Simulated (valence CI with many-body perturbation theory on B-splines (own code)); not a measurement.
## Ds105+: key properties

Level of theory: configuration interaction combined with many-body perturbation theory (CI+MBPT): three valence electrons over a frozen Dirac-Fock core [He], radial functions for each j: 11 s, 11 p, 9 d, 7 f, 5 g, 2 h, 1 i, with the one-electron correlation potential Σ1 (screened to all orders), the two-electron term Σ2, the three-electron term Σ3, Breit, model QED; selected single and double excitations, second order for the rest (own B-spline code, finite nucleus).

No measured spectrum was set against this ion. As an estimate, large intervals hold to a few tenths of a per cent, small ones and those within an open d or f shell to about a per cent.

Levels are named by their leading jj configuration (3d3/2^4 stands for four electrons in 3d with j = 3/2), which in mixed levels can hold well under half, so a name can repeat and another be missing.

Rates and lifetimes use the calculated energies. Strong lines usually hold to 10 to 20 %, long lifetimes can be off by a factor of two.

**Question.** What is the ground level?

**Answer.** (2s^2 2p1/2) J=1/2, composition 100 % 2s2 2p 2P°, g = 0.530.

**Question.** Where does the other parity begin?

**Answer.** At (2s 2p1/2^2) J=1/2, 4130.7 × 10³ cm⁻¹.

**Question.** Among levels below 339000 × 10³ cm⁻¹, which E1 lines absorb most strongly from the ground level?

**Answer.** to (2s^2 3d3/2) J=3/2 at 0.03793 nm, f = 0.393; to (2s 2p1/2 2p3/2) J=3/2 at 0.1142 nm, f = 0.384; to (2s 2p1/2 2p3/2) J=1/2 at 0.1142 nm, f = 0.198.

**Question.** Name the longest-lived excited levels whose lifetime is computed, and their main decay.

**Answer.** (2s 2p1/2^2) J=1/2 at 4130.7 × 10³ cm⁻¹ lives 19.2 ps, mostly by E1 to (2s^2 2p1/2) J=1/2; (2s 2p1/2 2p3/2) J=5/2 at 86364 × 10³ cm⁻¹ lives 4.20 ps, mostly by E2 to (2s 2p1/2^2) J=1/2.

**Question.** What is the ionisation energy?

**Answer.** 50641 eV; NIST lists 50700 ± 600 eV (theoretical).

Time and hardware: the calculation behind this took 1.7 min on one thread of Intel Xeon Platinum 8488C (Sapphire Rapids). The host was shared with other jobs, which can slow a run.
